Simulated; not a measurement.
Reactions of C2H7GeN, SMILES `C=N[CH2][GeH3]`.

Program: an electronic-structure code. Geometries: PBE0-D4/def2-TZVP. ΔE: electronic, gas phase. CCSD(T)/CBS adds triple-zeta CCSD(T) − MP2 to the extrapolated MP2 energy (def2 sets, frozen cores). This one scheme is used for every species. Functionals use def2-TZVPP. B3LYP here is the variant with VWN-RPA as its local correlation; programs differ in this. For Ge outer-core shells are correlated without core-valence functions, which leaves a few kJ/mol of doubt a bond. Scalar relativity is left out up to krypton. One conformer a species, not always the lowest.

| reaction | CCSD(T)/CBS(def2) (eV) |
| --- | --- |
| `C=N[CH2][GeH3]` + `[NH2][GeH3]` → `[GeH3][NH][GeH3]` + `C=NC` | ? |
| `C=N[CH2][GeH3]` + `NBS` → `NB[S][GeH3]` + `C=NC` | -0.63 |
| `C=N[CH2][GeH3]` + `CN1C=C1` → `[GeH3][N]1C=C1` + `C=NCC` | -0.29 |
| `C=N[CH2][GeH3]` + `OC(F)(F)F` → `FC(F)(F)[O][GeH3]` + `C=NC` | ? |
| `C=N[CH2][GeH3]` + `N=C1O[SiH2]1` → `[GeH3]/[N]=C1\O[SiH2]1` + `C=NC` | ? |
| `C=N[CH2][GeH3]` + `[CH3][AlH][S]C` → `C[S][AlH][GeH3]` + `C=NCC` | -0.14 |
| `C=N[CH2][GeH3]` + `O=CO` → `O=C(O)[CH2][GeH3]` + `C=N` | -0.53 |
| `C=N[CH2][GeH3]` + `C[SiH](F)Cl` → `C[SiH](Cl)[GeH3]` + `C=NCF` | 1.86 |
| `C=N[CH2][GeH3]` + `BB[SiH2]C` → `B[BH][GeH3]` + `C=NC[SiH2]C` | -0.26 |
| `C=N[CH2][GeH3]` + `O[C@@H]1S[Si@H]1F` → `F[Si@H]1S[C@@H]1[GeH3]` + `C=NCO` | -0.31 |

Fill in the missing values. (Estimate.)

Computed: `C=N[CH2][GeH3]` + `[NH2][GeH3]` → `[GeH3][NH][GeH3]` + `C=NC`: -0.25 eV; `C=N[CH2][GeH3]` + `OC(F)(F)F` → `FC(F)(F)[O][GeH3]` + `C=NC`: -0.50 eV; `C=N[CH2][GeH3]` + `N=C1O[SiH2]1` → `[GeH3]/[N]=C1\O[SiH2]1` + `C=NC`: -0.30 eV.

Largest T1 diagnostic: 0.017, for `N=C1O[SiH2]1`.

Wall-clock times of runs on species here (5 to 14 atoms): PBE0-D4/def2-TZVPP single point (27 runs), 0.8 to 5.5 s each; PBE0-D4/def2-TZVP relaxation (27 runs), 8.5 s to 2 min each; PBE0-D4/def2-TZVP vibrational analysis (23 runs), 11 s to 4.1 min each; CCSD(T)/def2-TZVPP single point (27 runs), 2.5 s to 10 min each. They ran on 2 to 4 threads of various AMD EPYC, Arm Neoverse and Intel Xeon processors (where recorded). Some hosts were shared with other jobs. The program was a development build.
